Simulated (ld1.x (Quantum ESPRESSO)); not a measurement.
## Scattering properties, TM potential for rubidium (Rb)

```
Element                 : rubidium (Rb)
Generator               : ld1.x (Quantum ESPRESSO) 7.5
Type                    : norm-conserving Troullier–Martins (Kleinman–Bylander form)
Functional              : PBEsol
Relativity              : scalar-relativistic
Frozen core             : [Ar] 3d10
Valence charge          : 9
Reference configuration : 4s2 4p6 4d0 5s0.75 5p0 (charge +0.25)
Partial waves           : 4s (bound): rc 2.10 bohr; 4p (bound): rc 1.55 bohr; 4d (bound, empty): rc 4.20 bohr
Local potential         : all-electron potential smoothed inside 1.95 bohr (lloc = -1)
Core correction         : none
```

Occupied shells without a wave of their own: 5s. They enter only through the test configuration that unscreens the potential.

The phase is arctan(r·u′/u) with u = r·R(r), unwrapped; energies in Ry, scanned from -4 to 5 Ry. A pole is an energy at which the radial function vanishes at the test radius. The pseudo phase is shifted by a multiple of π to meet the all-electron one at the reference energy, and phase errors are pseudo minus all-electron; the curves can meet again beyond the range given. Levels narrower than the energy grid can be missing from the lists of poles.

For each channel, where are the poles, and over which energies does the pseudopotential scatter like the atom?

| channel | radius (bohr) | reference energy (Ry) | poles, all-electron | poles, pseudo | unbroken range about the reference energy with phases within 0.05 rad | phase error 1 Ry above the reference energy (rad) |
| --- | --- | --- | --- | --- | --- | --- |
| s | 4.57 | -2.44 | 0.39, 3.13 | 0.35, 2.77 | below -0.3 | -0.000 |
| p | 4.57 | -1.27 | -1.26, 0.90, 3.77 | -1.26, 0.90, 3.76 | the whole range | -0.000 |
| d | 4.57 | -0.05 | 0.24, 2.00 | 0.25, 2.42 | below 0.7 | +0.492 |

Note: ghost state, extra bound levels that the all-electron valence spectrum of the same l lacks: d at -154.4 eV. A true bound ghost makes a file unfit for plane-wave use.

Phases in the p channel:

```json
{"E (Ry)": "-4.00", "all-electron": "1.458", "pseudo": "1.458"}
{"E (Ry)": "-3.76", "all-electron": "1.454", "pseudo": "1.454"}
{"E (Ry)": "-3.52", "all-electron": "1.450", "pseudo": "1.450"}
{"E (Ry)": "-3.28", "all-electron": "1.445", "pseudo": "1.445"}
{"E (Ry)": "-3.04", "all-electron": "1.439", "pseudo": "1.439"}
{"E (Ry)": "-2.80", "all-electron": "1.433", "pseudo": "1.433"}
{"E (Ry)": "-2.56", "all-electron": "1.426", "pseudo": "1.426"}
{"E (Ry)": "-2.32", "all-electron": "1.417", "pseudo": "1.417"}
{"E (Ry)": "-2.08", "all-electron": "1.407", "pseudo": "1.407"}
{"E (Ry)": "-1.84", "all-electron": "1.394", "pseudo": "1.394"}
{"E (Ry)": "-1.60", "all-electron": "1.375", "pseudo": "1.375"}
{"E (Ry)": "-1.36", "all-electron": "1.324", "pseudo": "1.324"}
{"E (Ry)": "-1.12", "all-electron": "-1.773", "pseudo": "-1.773"}
{"E (Ry)": "-0.88", "all-electron": "-1.823", "pseudo": "-1.823"}
{"E (Ry)": "-0.64", "all-electron": "-1.882", "pseudo": "-1.882"}
{"E (Ry)": "-0.40", "all-electron": "-1.989", "pseudo": "-1.989"}
{"E (Ry)": "-0.16", "all-electron": "-2.267", "pseudo": "-2.267"}
{"E (Ry)": "0.08", "all-electron": "-3.363", "pseudo": "-3.364"}
{"E (Ry)": "0.32", "all-electron": "-4.326", "pseudo": "-4.327"}
{"E (Ry)": "0.56", "all-electron": "-4.574", "pseudo": "-4.574"}
{"E (Ry)": "0.80", "all-electron": "-4.681", "pseudo": "-4.682"}
{"E (Ry)": "1.04", "all-electron": "-4.751", "pseudo": "-4.751"}
{"E (Ry)": "1.28", "all-electron": "-4.812", "pseudo": "-4.813"}
{"E (Ry)": "1.52", "all-electron": "-4.886", "pseudo": "-4.887"}
{"E (Ry)": "1.76", "all-electron": "-5.010", "pseudo": "-5.012"}
{"E (Ry)": "2.00", "all-electron": "-5.359", "pseudo": "-5.368"}
{"E (Ry)": "2.24", "all-electron": "-6.776", "pseudo": "-6.800"}
{"E (Ry)": "2.48", "all-electron": "-7.485", "pseudo": "-7.490"}
{"E (Ry)": "2.72", "all-electron": "-7.661", "pseudo": "-7.664"}
{"E (Ry)": "2.96", "all-electron": "-7.739", "pseudo": "-7.741"}
{"E (Ry)": "3.20", "all-electron": "-7.786", "pseudo": "-7.787"}
{"E (Ry)": "3.44", "all-electron": "-7.819", "pseudo": "-7.820"}
{"E (Ry)": "3.68", "all-electron": "-7.845", "pseudo": "-7.846"}
{"E (Ry)": "3.92", "all-electron": "-7.868", "pseudo": "-7.869"}
{"E (Ry)": "4.16", "all-electron": "-7.891", "pseudo": "-7.892"}
{"E (Ry)": "4.40", "all-electron": "-7.915", "pseudo": "-7.917"}
{"E (Ry)": "4.64", "all-electron": "-7.945", "pseudo": "-7.948"}
{"E (Ry)": "4.88", "all-electron": "-7.986", "pseudo": "-7.991"}
```

Timing: the calculation behind this took 3.5 s of wall time on one thread (processor not recorded).
